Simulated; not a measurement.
Problem. Species: Og. Configuration: [Rn] 5f14 6d10 7s2 7p4 6f2 (a chosen configuration; the ground configuration is not known). All-electron calculation, scalar-relativistic Kohn-Sham, r2SCAN, spin-unpolarised, spherical densities, finite nucleus; meta-GGA in the generalised Kohn-Sham scheme; Fermi nuclear charge, rms radius 6.14 fm (estimated from 0.836 A^(1/3) + 0.57 fm). Program: a radial shooting solver on a logarithmic mesh with Libxc functionals. Some entries of the table are withheld. Estimate them.

orbital,occ.,eigenvalue (eV),<1/r> (bohr^-1)
1s,2,-222920.4,217.3
2s,2,-46734.71,51.23
2p,6,-33612.72,33.79
3s,2,-12733.40,(1)
3p,6,-9253.792,(2)
3d,10,-7374.677,11.78
4s,2,-3769.786,7.764
4p,6,-2645.606,6.079
4d,10,-1929.960,(3)
4f,14,-1297.184,5.007
5s,2,-1052.674,3.679
5p,6,-675.9391,2.932
5d,10,-408.9254,2.518
6s,2,-235.4557,1.738
5f,14,-168.1705,2.114
6p,6,-125.2674,1.328
6d,10,-47.9122,1.004
7s,2,-38.9403,0.7387
7p,4,-16.0941,0.5117
6f,2,-0.4630,0.1484

Solution. 
(1) 3s <1/r> (bohr^-1): 17.91
(2) 3p <1/r> (bohr^-1): 13.27
(3) 4d <1/r> (bohr^-1): 5.395

Cost: the calculation behind this needed 0.28 s on one thread of Arm Neoverse N1. The host was shared, so the time is rough.
